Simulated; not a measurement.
The einsteinium ion Es2+, configuration [Rn] 5f11. Method: Dirac Kohn-Sham, PBE, spin-unpolarised, spherical densities, point nucleus; open shells are shared between the two j in proportion to 2j + 1; computed with a radial shooting solver on a logarithmic mesh with Libxc functionals.

Spin-orbit splittings of the eigenvalues, e(l+1/2) - e(l-1/2), with zeta = 2 splitting/(2l+1) and mean radii in bohr:

[
 {"shell": "2p", "occ.": "6", "splitting (eV)": "5558", "zeta (eV)": "3705", "<r> j=l-1/2": "0.04023", "<r> j=l+1/2": "0.05148"},
 {"shell": "3p", "occ.": "6", "splitting (eV)": "1305", "zeta (eV)": "870.3", "<r> j=l-1/2": "0.1228", "<r> j=l+1/2": "0.1430"},
 {"shell": "3d", "occ.": "10", "splitting (eV)": "252.3", "zeta (eV)": "100.9", "<r> j=l-1/2": "0.1227", "<r> j=l+1/2": "0.1285"},
 {"shell": "4p", "occ.": "6", "splitting (eV)": "352.7", "zeta (eV)": "235.2", "<r> j=l-1/2": "0.2808", "<r> j=l+1/2": "0.3193"},
 {"shell": "4d", "occ.": "10", "splitting (eV)": "62.85", "zeta (eV)": "25.14", "<r> j=l-1/2": "0.3133", "<r> j=l+1/2": "0.3243"},
 {"shell": "4f", "occ.": "14", "splitting (eV)": "17.34", "zeta (eV)": "4.955", "<r> j=l-1/2": "0.3076", "<r> j=l+1/2": "0.3129"},
 {"shell": "5p", "occ.": "6", "splitting (eV)": "90.44", "zeta (eV)": "60.30", "<r> j=l-1/2": "0.5964", "<r> j=l+1/2": "0.6776"},
 {"shell": "5d", "occ.": "10", "splitting (eV)": "13.38", "zeta (eV)": "5.351", "<r> j=l-1/2": "0.7429", "<r> j=l+1/2": "0.7709"},
 {"shell": "5f", "occ.": "11", "splitting (eV)": "1.793", "zeta (eV)": "0.5124", "<r> j=l-1/2": "1.126", "<r> j=l+1/2": "1.169"},
 {"shell": "6p", "occ.": "6", "splitting (eV)": "13.86", "zeta (eV)": "9.238", "<r> j=l-1/2": "1.427", "<r> j=l+1/2": "1.699"},
 {"shell": "6d", "occ.": "0", "splitting (eV)": "0.7726", "zeta (eV)": "0.3090", "<r> j=l-1/2": "2.595", "<r> j=l+1/2": "2.733"}
]

Timing: the run behind this took 0.21 s of wall time on one thread (processor not recorded).
